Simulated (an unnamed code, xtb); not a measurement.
C3H10SeSi2: 5 structures ranked

5 gas-phase structures of C3H10SeSi2, from a drawn sample of its isomers (lower ones may exist). Each was relaxed with GFN2-xTB; where two conformers were screened, the lower at r2SCAN-D4/def2-SVP is listed:

A. `[SiH3][Se][SiH2]C1CC1`, a singlet
B. `C=C(C)[SiH2][Se][SiH3]`, a singlet
C. `C=CC[SiH2][Se][SiH3]`, a singlet
D. `C1C[Se][SiH2]C[SiH2]1`, a singlet
E. `[SeH][SiH2][SiH]1CCC1`, a singlet

**Question.** Make a reasoned guess at their ranking by r2SCAN-D4/def2-SVP single-point energy.

**Answer.** Calculated order at r2SCAN-D4/def2-SVP: D (0.000), B (0.528), C (0.641), A (0.708), E (1.118) eV.

Energies above the lowest of each column, in eV; the last columns are at B3LYP-D3(BJ)/def2-SVP geometries and were run for some of them only (a dash: not run or not comparable):

| structure | GFN2-xTB | HF/STO-3G | r2SCAN-D4/def2-SVP | B3LYP-D3(BJ)/def2-SVP | CCSD(T)/def2-SVP + ΔMP2/def2-TZVPP |
| --- | --- | --- | --- | --- | --- |
| D | 0.475 | 0.000 | 0.000 | 0.000 | 0.000 |
| B | 0.165 | 1.524 | 0.528 | 0.359 | 0.422 |
| C | 0.244 | 1.601 | 0.641 | 0.475 | 0.511 |
| A | 0.000 | 1.333 | 0.708 | 0.701 | – |
| E | 1.213 | 1.240 | 1.118 | – | – |

CCSD(T)/def2-SVP + ΔMP2/def2-TZVPP puts D lowest of those it was run on; GFN2-xTB picks A. Flexible structures stand in one conformer each, not always the lowest. Frequencies (GFN2-xTB) were run for B, C, D alone. The ΔMP2 step shifts differences by up to 0.141 eV, which makes them less sure. ΔMP2 is the change of the MP2 energy from the smaller to the larger basis.

Over these structures GFN2-xTB departs from r2SCAN-D4/def2-SVP by 0.371 eV on average once a common shift is removed. The r2SCAN-D4/def2-SVP energy: about 3.3 s on a shared host (unnamed code).

Hardware for the timed runs behind this: 4 threads of Arm Neoverse V1. The machines were shared, and the unnamed code was a development build.
